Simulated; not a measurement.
Values are calculated unless marked as measured or tabulated.
Exchange energies: the exact (Fock) value of the Kohn-Sham orbitals and density-functional approximations, in hartree. Species: No [Rn] 5f14 7s2; Cm3+ [Rn] 5f7; Bk4+ [Rn] 5f7; Re2+ [Xe] 4f14 5d5; Th4+ [Rn]. Level of theory: non-relativistic Kohn-Sham, r2SCAN, spin-polarised, spherical densities, point nucleus; meta-GGA in the generalised Kohn-Sham scheme (a radial shooting solver on a logarithmic mesh with Libxc functionals). Every spin shell is full or empty, so the densities are truly spherical. Functionals are evaluated on that one density, not self-consistently.

[
 {"functional": "exact", "No": "-511.803", "Cm3+": "-462.004", "Bk4+": "-469.316", "Re2+": "-309.776", "Th4+": "-414.765"},
 {"functional": "LDA", "No": "-494.56", "Cm3+": "-445.72", "Bk4+": "-452.81", "Re2+": "-297.85", "Th4+": "-399.53"},
 {"functional": "PBEsol", "No": "-503.65", "Cm3+": "-454.21", "Bk4+": "-461.40", "Re2+": "-304.29", "Th4+": "-407.41"},
 {"functional": "revPBE", "No": "-510.64", "Cm3+": "-460.72", "Bk4+": "-467.99", "Re2+": "-309.23", "Th4+": "-413.47"},
 {"functional": "RPBE", "No": "-510.78", "Cm3+": "-460.85", "Bk4+": "-468.12", "Re2+": "-309.33", "Th4+": "-413.59"},
 {"functional": "PW91", "No": "-512.16", "Cm3+": "-462.10", "Bk4+": "-469.38", "Re2+": "-310.15", "Th4+": "-414.71"},
 {"functional": "AM05", "No": "-495.36", "Cm3+": "-446.50", "Bk4+": "-453.60", "Re2+": "-298.52", "Th4+": "-400.27"},
 {"functional": "SOGGA", "No": "-503.62", "Cm3+": "-454.17", "Bk4+": "-461.36", "Re2+": "-304.26", "Th4+": "-407.38"},
 {"functional": "EV93", "No": "-509.07", "Cm3+": "-459.37", "Bk4+": "-466.61", "Re2+": "-308.51", "Th4+": "-412.29"},
 {"functional": "TPSS", "No": "-509.49", "Cm3+": "-459.76", "Bk4+": "-467.00", "Re2+": "-308.74", "Th4+": "-412.68"},
 {"functional": "revTPSS", "No": "-507.43", "Cm3+": "-457.83", "Bk4+": "-465.05", "Re2+": "-307.20", "Th4+": "-410.85"},
 {"functional": "TASK", "No": "-503.43", "Cm3+": "-454.14", "Bk4+": "-461.35", "Re2+": "-304.14", "Th4+": "-407.38"},
 {"functional": "MVS", "No": "-512.11", "Cm3+": "-462.19", "Bk4+": "-469.48", "Re2+": "-310.21", "Th4+": "-414.87"}
]

Timing: 5 timed runs behind this needed 0.29 to 0.38 s of wall time each (median 0.32 s), on one thread (processor not recorded).
